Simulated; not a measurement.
The numbers below are computed, except where a source is named.
Rg, 111 electrons, occupied as [Rn] 5f14 6d10 7s1 (a chosen configuration; the ground configuration is not known).

Level of theory: Dirac Kohn-Sham, PBEsol, spin-unpolarised, spherical densities, finite nucleus; Fermi nuclear charge, rms radius 6.05 fm (estimated from 0.836 A^(1/3) + 0.57 fm) (a radial shooting solver on a logarithmic mesh with Libxc functionals).

Energy parts (hartree):
| part | energy |
|---|---|
| total | -46186.9520 |
| kinetic | 65230.0907 |
| electron-nucleus | -127285.3015 |
| Hartree | 16548.0932 |
| exchange-correlation | -679.8344 |

Orbitals (lengths in bohr, moments of r in powers of bohr):
orbital  occ.  eigenvalue (hartree)      <r^2>
1s1/2       2             -6859.452  0.0001457
2s1/2       2             -1387.056   0.002071
2p1/2       2             -1351.871   0.001336
2p3/2       4             -973.5939   0.002485
3s1/2       2             -370.3034    0.01367
3p1/2       2             -352.8625    0.01193
3p3/2       4             -261.6406    0.01790
3d3/2       4             -233.9865    0.01311
3d5/2       6             -218.2067    0.01463
4s1/2       2             -104.8901    0.06157
4p1/2       2             -96.33535    0.05971
4p3/2       4             -70.45641    0.08388
4d3/2       4             -57.05736    0.07974
4d5/2       6             -52.83436    0.08665
4f5/2       6             -35.23311    0.07448
4f7/2       8             -33.99587    0.07752
5s1/2       2             -26.71264     0.2392
5p1/2       2             -22.90214     0.2483
5p3/2       4             -15.54805     0.3461
5d3/2       4              -9.97793     0.3930
5d5/2       6              -8.93117     0.4282
5f5/2       6              -2.40647     0.6104
5f7/2       8              -2.19232     0.6414
6s1/2       2              -4.58786      1.015
6p1/2       2              -3.24149      1.171
6p3/2       4              -1.77102      1.801
6d3/2       4              -0.30166      3.642
6d5/2       6              -0.20121      4.493
7s1/2       1              -0.30999      7.512
7p1/2       0              -0.08632      14.64

The highest occupied level is 6d5/2 at -5.475 eV. The electron density at the nucleus is 3.194e+07 e/bohr^3. Summed over all electrons, <r^2> = 78.67 bohr^2, which gives a Langevin (diamagnetic) susceptibility term of -62.3 x 10^-6 cm^3/mol.

Run time: the calculation behind this took 0.22 s of wall time on one thread (processor not recorded).
